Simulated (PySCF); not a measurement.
**Finite-field polarisability of Cd²⁺ (cadmium, charge +2)**

[Kr] 4d10, closed-shell 1S. All numbers are calculated (PySCF 2.14, the non-relativistic Hamiltonian (point nucleus), in dyall-av2z (22s15p11d2f, 136 functions)). Frozen: [Kr]. Energy changes in a uniform field (μhartree):

| axis | F (au) | HF | MP2 | CCSD | CCSD(T) |
| --- | --- | --- | --- | --- | --- |
| x | 0.0067 | -101.246 | -105.983 | -104.581 | -105.423 |
| x | 0.0134 | -405.039 | -423.999 | -418.389 | -421.759 |

(1) Derive α along x at CCSD(T) from the two fields.

(2) And the mean polarisability at each level?

A non-relativistic calculation at this Z misses sizeable relativistic shifts.

A double-zeta set is small for polarisabilities.

Answers

(1) With ΔE = −αF²/2 − γF⁴/24, α = −(16 ΔE(F) − ΔE(2F))/(6F²) = 4.697 bohr³.

(2) HF 4.511, MP2 4.722, CCSD 4.659, CCSD(T) 4.697 bohr³.
